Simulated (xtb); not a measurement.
Here is a job for xtb.
```
$ xtb mol.xyz --gfn 2 --etemp 5000 --json

# file mol.xyz
7

F      0.97227429    -1.31989934    -0.49748921
Se    -0.00000000     0.00000000     0.00000000
F      1.22973411     1.08914258    -0.48628133
F     -1.22973411    -1.08914258     0.48628133
F     -0.69092966     0.08112488    -1.56556125
F      0.69092966    -0.08112488     1.56556125
F     -0.97227429     1.31989934     0.49748921
```

Task: What does this run give for the dipole moment, total energy (a free energy at this electronic temperature), HOMO-LUMO gap, partial charges in atom order?

Result: 
```yaml
dipole_moment: 0.00 D
total energy (a free energy at this electronic temperature): -31.5321 Eh
HOMO-LUMO gap: 8.09 eV
partial_charges_in_atom_order: F1 -0.20, Se2 1.22, F3 -0.20, F4 -0.20, F5 -0.20, F6 -0.20, F7 -0.20
```
